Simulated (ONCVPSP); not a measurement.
V (Z = 23): excitation energies, all-electron against ONCV

```
Element                 : vanadium
Generator               : ONCVPSP 4.0.1
Type                    : optimised norm-conserving Vanderbilt (ONCV)
Functional              : LDA (Perdew-Zunger)
Relativity              : scalar-relativistic
Frozen core             : [Ar]
Valence charge          : 5
Reference configuration : 3d3 4s1 4p1
Partial waves           : 4s: rc 2.35 bohr, ncon 4, nbas 8, qcut 2.6 1/bohr, 2 projectors, debl 1.8 Ha; 4p: rc 2.80 bohr, ncon 3, nbas 6, qcut 3.6 1/bohr, 2 projectors, debl 0.6 Ha; 3d: rc 2.05 bohr, ncon 4, nbas 8, qcut 9.2 1/bohr, 2 projectors, debl 2.1 Ha
Local potential         : polynomial inside 1.55 bohr (lpopt 4, dvloc0 3 Ha)
Core correction         : Teter function fitted to the true core (icmod 2), fcfact 0.6
```

Energies are relative to the spin-unpolarised reference configuration 3d3 4s1 4p1; without spin polarisation the order of configurations can differ from experiment. Not all tests gave a result: 1 of 4 tests not solved or not reliable.

```csv
valence configuration,charge,ΔE all-electron (eV),error AE − PS (meV)
3d3 4s2 4p0,0,-3.409,-0.6
3d3 4s1 4p0,+1,4.533,-0.9
3d3 4s0 4p0,+2,19.078,+6.6
```

Note: no bound ghost flagged; GHOST(+) flagged for s at 73.5 eV.

Run time: the ONCVPSP run behind this needed 2.4 s of wall time on one thread (processor not recorded).
